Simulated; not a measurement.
Species: C3H6O, charge 0, singlet. C3H6O (SMILES C=CCO).
B3LYP-D3(BJ)/def2-TZVP minimum from the program:
```xyz
10

C      1.6892    -0.3896    -0.5271
C      0.7546     0.1540     0.2425
C     -0.6261     0.4924    -0.2244
O     -1.6295    -0.1713     0.5449
H      1.5002    -0.6114    -1.5719
H      2.6760    -0.6245    -0.1493
H      0.9599     0.3622     1.2888
H     -0.7297     0.2642    -1.2921
H     -0.8254     1.5579    -0.0904
H     -1.4513    -1.1180     0.5094
```
Charge 0, spin multiplicity 1.

Property: enthalpy of formation at 298 K (by atomisation, with harmonic B3LYP-D3(BJ) thermal terms and the atoms' measured values of the G2/97 table; no spin-orbit terms), in kcal/mol. Open shells are spin-unrestricted; no spin-orbit coupling. CBS(X,Y): correlation extrapolated as X^-3, Hartree-Fock from the larger set. A bracket is a step between two methods taken in the basis named. The functionals are non-relativistic, so their misses hold any scalar relativity. Double hybrids freeze cores in their MP2 part. 'core' is core correlation in cc-pwCVTZ, 'X2C' scalar relativity in cc-pVTZ-DK, both at CCSD(T). For partners of very few electrons the exact lower level stands in for a higher one.

Measured: -29.8 kcal/mol, -124.5 kJ/mol (CRC Handbook, as tabulated in the package chemicals); atomic spin-orbit terms, which the calculations lack, would raise the computed values.

Task: What does PBE/def2-TZVPD give here, and how do the other levels compare?

Result: PBE gives -48.4 kcal/mol, 18.6 kcal/mol below it. Errors of the others: r2SCAN/def2-TZVPD 1.6; PBE0/def2-TZVPD 0.1; wB97M-V/def2-TZVPD 0.2; B2PLYP/def2-TZVPD 12.5; CCSD(T)/CBS(cc-pVTZ,cc-pVQZ) + core + X2C -1.2; CCSD(T)/CBS(cc-pVTZ,cc-pVQZ) + [CCSDT(Q) - CCSD(T)]/cc-pVDZ + core + X2C -1.9 kcal/mol. Nearer than PBE: r2SCAN/def2-TZVPD, PBE0/def2-TZVPD, wB97M-V/def2-TZVPD, B2PLYP/def2-TZVPD, CCSD(T)/CBS(cc-pVTZ,cc-pVQZ) + core + X2C, CCSD(T)/CBS(cc-pVTZ,cc-pVQZ) + [CCSDT(Q) - CCSD(T)]/cc-pVDZ + core + X2C.
